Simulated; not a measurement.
Consider the ligand exchange at a B–C bond: `OB/C=N/CS` + `C=CS` → `C=CSBO` + `C=NCS`.

Computed with an electronic-structure code on PBE0-D4/def2-TZVP structures; ΔE is electronic, products minus reactants. CCSD(T)/CBS adds triple-zeta CCSD(T) − MP2 to the extrapolated MP2 energy (def2 sets, frozen cores). This one scheme is used for every species. Functionals use def2-TZVPP. One conformer a species, not always the lowest.

```tsv
species	PBE0-D4 energy (Eh)
`OB/C=N/CS`	-632.55696
`C=CS`	-476.58873
`C=CSBO`	-577.27033
`C=NCS`	-531.89767
```

Task: Work out ΔE.

Result: ΔE = (-577.27033) + (-531.89767) − (-632.55696) − (-476.58873) = -0.02231 Eh = -58.6 kJ/mol. CCSD(T)/CBS gives -56.5 kJ/mol.

Largest T1 diagnostic among the species: 0.014.

In def2-TZVPP, CCSD(T) changes the Hartree–Fock value by −6.4 kJ/mol (the triples alone add −2.0 kJ/mol) and MP2 changes it by −10.4 kJ/mol. The D4 term adds −4.3 kJ/mol with B3LYP and −2.1 kJ/mol with PBE0; it sums over pairs of atoms, weighted by their polarisabilities, and B3LYP, whose exchange is more repulsive, gets the larger term.

B3LYP here is the variant with VWN-RPA as its local correlation; programs differ in this.

Wall times of runs on species here (7 to 12 atoms): PBE0-D4/def2-TZVPP single point (4 runs), 0.75 to 4 s each; CCSD(T)/def2-TZVPP single point (4 runs), 6 s to 5.9 min each. They ran on 2 to 4 threads of various Arm Neoverse and Intel Xeon processors. The hosts were shared, and the program was a development build.
